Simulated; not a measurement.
## Ligand exchange: Cd(CH3)F + SiH(CH3)(OH)(SiH3) → Cd(CH3)(OH) + SiH(CH3)(SiH3)F

Species: Cd(CH3)F, singlet; SiH(CH3)(OH)(SiH3), singlet; Cd(CH3)(OH), singlet; SiH(CH3)(SiH3)F, singlet. The partners trade F for OH: Cd–F and Si–OH bonds give way to Cd–OH and Si–F.

Shapes, held fixed at every level: PBE0-D4/def2-TZVP. Flexible molecules stand in one conformer, not always the lowest. Programs: an electronic-structure code. Electronic energies: no zero-point or thermal term.

```
               level                   kind  ΔE (kJ/mol)  less CCSD(T)/def2-TZVPP core time (sum over the molecules)
       HF/def2-TZVPP           Hartree–Fock         +2.8                    +10.5                                  –
    SPW92/def2-TZVPP                    LDA         -6.5                     +1.2                               14 s
r2SCAN-D4/def2-TZVPP               meta-GGA         -2.8                     +4.9                               51 s
 B3LYP-D4/def2-TZVPP          global hybrid         -1.8                     +5.9                               45 s
 BHLYP-D4/def2-TZVPP          global hybrid         -0.1                     +7.6                               31 s
  PBE0-D4/def2-TZVPP          global hybrid         -1.3                     +6.4                               29 s
     CCSD/def2-TZVPP  coupled cluster or CI         -6.3                     +1.4                                  –
  CCSD(T)/def2-TZVPP  coupled cluster or CI         -7.7                      0.0                             19 min
```

The highest level, CCSD(T)/def2-TZVPP, gives ΔE = -7.7 kJ/mol; the levels span -7.7 to +2.8. They disagree on the sign: 1 of 8 are positive. The column of differences is taken from that level and isn't an error. No measured value is set beside it here. For atoms past krypton def2 sets carry core potentials with scalar relativity. Outer-core shells of Cd are correlated, in sets that cover them unevenly. Core time is wall time times threads, on shared x86 and Arm servers, and rough.

Time and hardware: 27 timed runs behind this (inputs of 6 to 12 atoms) took 0.65 s to 2.4 min of wall time each (median 3.1 s), on 2 to 4 threads of Arm Neoverse V2 or Intel Xeon Platinum 8488C (where recorded). For example: PBE0-D4/def2-TZVPP single point (4 runs), 1.2 to 3.1 s each; B3LYP-D4/def2-TZVPP single point (4 runs), 1.7 to 5 s each; r2SCAN-D4/def2-TZVPP single point (4 runs), 2.5 to 4.6 s each; PBE0-D4/def2-TZVP vibrational analysis (3 runs), 57 s to 2.4 min each. Each time covers all that its run computed. Some hosts were shared with other jobs. The program was a development build.
